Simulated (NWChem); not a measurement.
```json
[
 {"": "A", "SMILES": "N[Si@](O)([SiH3])Cl", "formula": "Si2NH6OCl", "geometry optimised at": "PBE0/def2-SVP"},
 {"": "B", "SMILES": "N[Si@@H](Cl)O[SiH3]", "formula": "Si2NH6OCl", "geometry optimised at": "PBE0/def2-SVP"},
 {"": "C", "SMILES": "C#CB(F)N=C=O", "formula": "C3HBFNO", "geometry optimised at": "B3LYP/6-31G* (spherical d)"},
 {"": "D", "SMILES": "Cl[SiH2][Si@@H](N)O", "formula": "Si2NH6OCl", "geometry optimised at": "PBE0/def2-SVP"}
]
```

**Question.** Rank by dipole moment, lowest first, as NWChem gives it at CAM-B3LYP/def2-TZVP. Flexible species stand in one conformer each, which need not be the lowest.

**Answer.** D (1.55 D), C (1.96 D), B (2.32 D), A (2.57 D)
